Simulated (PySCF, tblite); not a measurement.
Isomers of C6H10ClFSi, one GFN2-xTB conformer each. Single-point energies are computed at PBE0/pcSseg-1 (PySCF, gas phase, no added dispersion term), electronic only.

| SMILES | GFN2-xTB relative energy (kcal/mol) |
| --- | --- |
| C#CCC[C@H](Cl)[SiH2]CF | 62.2 |
| F[C@@H]1C=C[C@@H](CCCl)[SiH2]1 | 30.1 |
| C#CC[C@@](F)(CCl)[SiH2]C | 58.6 |
| C/C=C1\[SiH2][C@@H](CCl)[C@H]1F | 37.0 |
| C=C(Cl)[C@@H]1C[C@H](F)C[SiH2]1 | 20.3 |
| CC1=C[SiH2][C@@H](F)[C@H](Cl)C1 | 19.4 |
| C=C[C@@]1(Cl)[SiH2]CC[C@@H]1F | 28.6 |
| F[C@@H]1C[SiH2]CC/C1=C/Cl | 19.3 |
| F[C@@H]1C=C[C@H](CCCl)[SiH2]1 | 28.9 |
| CC/C=C1/C[Si@@H](F)[C@@H]1Cl | 0.0 |

Conformers: `[CH:1]#[C:2][CH2:3][CH2:4][C@H:5]([Cl:6])[SiH2:7][CH2:8][F:9]` with C2–C3–C4–C5 178°, C3–C4–C5–Cl6 -176°, C4–C5–Si7–C8 166°, C5–Si7–C8–F9 168°; `[F:1][C@@H:2]1[CH:3]=[CH:4][C@@H:5]([CH2:6][CH2:7][Cl:8])[SiH2:9]1` with C4–C5–C6–C7 46°, C5–C6–C7–Cl8 61°, F1–C2–C3–C4 -129°, C3–C4–C5–C6 -118°, C4–C5–Si9–C2 -11°, F1–C2–Si9–C5 130°; `[CH:1]#[C:2][CH2:3][C@@:4]([F:5])([CH2:6][Cl:7])[SiH2:8][CH3:9]` with C2–C3–C4–F5 -58°, C3–C4–C6–Cl7 77°, C3–C4–Si8–C9 -171°; `[CH3:1]/[CH:2]=[C:3]1\[SiH2:4][C@@H:5]([CH2:6][Cl:7])[C@H:8]1[F:9]` with Si4–C5–C6–Cl7 -67°, C2–C3–Si4–C5 164°, C3–Si4–C5–C6 -106°, Si4–C5–C8–F9 -131°, C2–C3–C8–C5 -164°; `[CH2:1]=[C:2]([Cl:3])[C@@H:4]1[CH2:5][C@H:6]([F:7])[CH2:8][SiH2:9]1` with C1–C2–C4–C5 -3°, C2–C4–C5–C6 -165°, C4–C5–C6–F7 174°, C5–C6–C8–Si9 -37°, C6–C8–Si9–C4 11°; `[CH3:1][C:2]1=[CH:3][SiH2:4][C@@H:5]([F:6])[C@H:7]([Cl:8])[CH2:9]1` with C2–C3–Si4–C5 0°, C3–Si4–C5–F6 -91°, Si4–C5–C7–Cl8 62°, C5–C7–C9–C2 64°; `[CH2:1]=[CH:2][C@@:3]1([Cl:4])[SiH2:5][CH2:6][CH2:7][C@@H:8]1[F:9]` with C1–C2–C3–Cl4 122°, C2–C3–Si5–C6 148°, C3–Si5–C6–C7 9°, Si5–C6–C7–C8 -34°, C6–C7–C8–F9 177°; `[F:1][C@@H:2]1[CH2:3][SiH2:4][CH2:5][CH2:6]/[C:7]1=[CH:8]/[Cl:9]` with F1–C2–C3–Si4 -61°, C2–C3–Si4–C5 -46°, C3–Si4–C5–C6 45°, Si4–C5–C6–C7 -56°; `[F:1][C@@H:2]1[CH:3]=[CH:4][C@H:5]([CH2:6][CH2:7][Cl:8])[SiH2:9]1` with C4–C5–C6–C7 170°, C5–C6–C7–Cl8 60°, F1–C2–C3–C4 -134°, C3–C4–C5–C6 138°, C4–C5–Si9–C2 -16°, F1–C2–Si9–C5 136°; `[CH3:1][CH2:2]/[CH:3]=[C:4]1/[CH2:5][Si@@H:6]([F:7])[C@@H:8]1[Cl:9]` with C1–C2–C3–C4 -107°.

Task: What does PBE0/pcSseg-1 give for the same structures?

Result: 
| SMILES | PBE0/pcSseg-1 E (Eh) | PBE0/pcSseg-1 (kcal/mol) | GFN2-xTB (kcal/mol) | point group |
| --- | --- | --- | --- | --- |
| CC/C=C1/C[Si@@H](F)[C@@H]1Cl | -1083.49844 | 0.0 | 0.0 | C1 |
| F[C@@H]1C[SiH2]CC/C1=C/Cl | -1083.46525 | 20.8 | 19.3 | C1 |
| CC1=C[SiH2][C@@H](F)[C@H](Cl)C1 | -1083.45994 | 24.2 | 19.4 | C1 |
| C=C(Cl)[C@@H]1C[C@H](F)C[SiH2]1 | -1083.45870 | 24.9 | 20.3 | C1 |
| C=C[C@@]1(Cl)[SiH2]CC[C@@H]1F | -1083.44925 | 30.9 | 28.6 | C1 |
| F[C@@H]1C=C[C@H](CCCl)[SiH2]1 | -1083.44469 | 33.7 | 28.9 | C1 |
| F[C@@H]1C=C[C@@H](CCCl)[SiH2]1 | -1083.44262 | 35.0 | 30.1 | C1 |
| C/C=C1\[SiH2][C@@H](CCl)[C@H]1F | -1083.43119 | 42.2 | 37.0 | C1 |
| C#CC[C@@](F)(CCl)[SiH2]C | -1083.39973 | 61.9 | 58.6 | C1 |
| C#CCC[C@H](Cl)[SiH2]CF | -1083.38523 | 71.0 | 62.2 | C1 |

Both levels put the same isomer lowest; measured from each level's own lowest isomer, the values differ by up to 8.8 kcal/mol (C#CCC[C@H](Cl)[SiH2]CF: 62.2 against 71.0). As drawn, the lowest has a four-membered ring, an Si–F bond and a C=C bond outside aromatic rings, which the highest lacks; the highest has a C≡C bond, which the lowest lacks. Neighbours under 2.5 kcal/mol apart (CC1=C[SiH2][C@@H](F)[C@H](Cl)C1 and C=C(Cl)[C@@H]1C[C@H](F)C[SiH2]1; F[C@@H]1C=C[C@H](CCCl)[SiH2]1 and F[C@@H]1C=C[C@@H](CCCl)[SiH2]1) can change places with a better method, another conformer or zero-point energy. F[C@@H]1C=C[C@H](CCCl)[SiH2]1 and F[C@@H]1C=C[C@@H](CCCl)[SiH2]1 are stereoisomers, 1.3 kcal/mol apart in the conformers taken.

Task: Which frontier levels, dipoles and rotational constants go with these structures?

Result: 
```json
{"SMILES": "CC/C=C1/C[Si@@H](F)[C@@H]1Cl", "HOMO (eV, PBE0/pcSseg-1)": "-7.20", "LUMO (eV)": "-0.89", "dipole (D)": "1.79", "A, B, C (MHz)": "1973, 709.2, 577.7"}
{"SMILES": "F[C@@H]1C[SiH2]CC/C1=C/Cl", "HOMO (eV, PBE0/pcSseg-1)": "-7.29", "LUMO (eV)": "-0.24", "dipole (D)": "1.77", "A, B, C (MHz)": "1934, 737.6, 679.4"}
{"SMILES": "CC1=C[SiH2][C@@H](F)[C@H](Cl)C1", "HOMO (eV, PBE0/pcSseg-1)": "-7.37", "LUMO (eV)": "-0.27", "dipole (D)": "1.37", "A, B, C (MHz)": "1322, 1066, 893.6"}
{"SMILES": "C=C(Cl)[C@@H]1C[C@H](F)C[SiH2]1", "HOMO (eV, PBE0/pcSseg-1)": "-7.34", "LUMO (eV)": "-0.04", "dipole (D)": "0.30", "A, B, C (MHz)": "2277, 682.0, 558.1"}
{"SMILES": "C=C[C@@]1(Cl)[SiH2]CC[C@@H]1F", "HOMO (eV, PBE0/pcSseg-1)": "-7.49", "LUMO (eV)": "-0.47", "dipole (D)": "3.07", "A, B, C (MHz)": "1380, 1068, 983.6"}
{"SMILES": "F[C@@H]1C=C[C@H](CCCl)[SiH2]1", "HOMO (eV, PBE0/pcSseg-1)": "-7.32", "LUMO (eV)": "0.06", "dipole (D)": "3.74", "A, B, C (MHz)": "2269, 697.6, 564.7"}
{"SMILES": "F[C@@H]1C=C[C@@H](CCCl)[SiH2]1", "HOMO (eV, PBE0/pcSseg-1)": "-7.43", "LUMO (eV)": "-0.10", "dipole (D)": "3.73", "A, B, C (MHz)": "1749, 886.7, 802.2"}
{"SMILES": "C/C=C1\\[SiH2][C@@H](CCl)[C@H]1F", "HOMO (eV, PBE0/pcSseg-1)": "-7.58", "LUMO (eV)": "-0.84", "dipole (D)": "2.62", "A, B, C (MHz)": "1945, 675.4, 560.2"}
{"SMILES": "C#CC[C@@](F)(CCl)[SiH2]C", "HOMO (eV, PBE0/pcSseg-1)": "-7.95", "LUMO (eV)": "0.45", "dipole (D)": "0.58", "A, B, C (MHz)": "1532, 865.1, 666.7"}
{"SMILES": "C#CCC[C@H](Cl)[SiH2]CF", "HOMO (eV, PBE0/pcSseg-1)": "-7.99", "LUMO (eV)": "-0.04", "dipole (D)": "1.77", "A, B, C (MHz)": "1851, 500.7, 406.9"}
```

Task: What happens when harmonic zero-point energies from GFN2-xTB frequencies are added?

Result: 
| SMILES | ZPE (kcal/mol) | electronic (kcal/mol) | with ZPE (kcal/mol) |
| --- | --- | --- | --- |
| CC/C=C1/C[Si@@H](F)[C@@H]1Cl | 89.8 | 0.0 | 0.0 |
| F[C@@H]1C[SiH2]CC/C1=C/Cl | 89.2 | 20.8 | 20.2 |
| CC1=C[SiH2][C@@H](F)[C@H](Cl)C1 | 88.8 | 24.2 | 23.2 |
| C=C(Cl)[C@@H]1C[C@H](F)C[SiH2]1 | 88.8 | 24.9 | 23.9 |
| C=C[C@@]1(Cl)[SiH2]CC[C@@H]1F | 88.6 | 30.9 | 29.6 |
| F[C@@H]1C=C[C@H](CCCl)[SiH2]1 | 88.9 | 33.7 | 32.8 |
| F[C@@H]1C=C[C@@H](CCCl)[SiH2]1 | 89.0 | 35.0 | 34.2 |
| C/C=C1\[SiH2][C@@H](CCl)[C@H]1F | 88.0 | 42.2 | 40.4 |
| C#CC[C@@](F)(CCl)[SiH2]C | 85.8 | 61.9 | 57.9 |
| C#CCC[C@H](Cl)[SiH2]CF | 86.3 | 71.0 | 67.6 |

The zero-point energies span 4.0 kcal/mol. The order is unchanged.

Wall times with 19 atoms in the input: PBE0/pcSseg-1 NMR shielding in PySCF (10 runs), 46 s to 2.7 min each. They ran on one thread of various Arm Neoverse and Intel Xeon processors. The times give a sense of scale. The hosts were shared, so the times are rough.
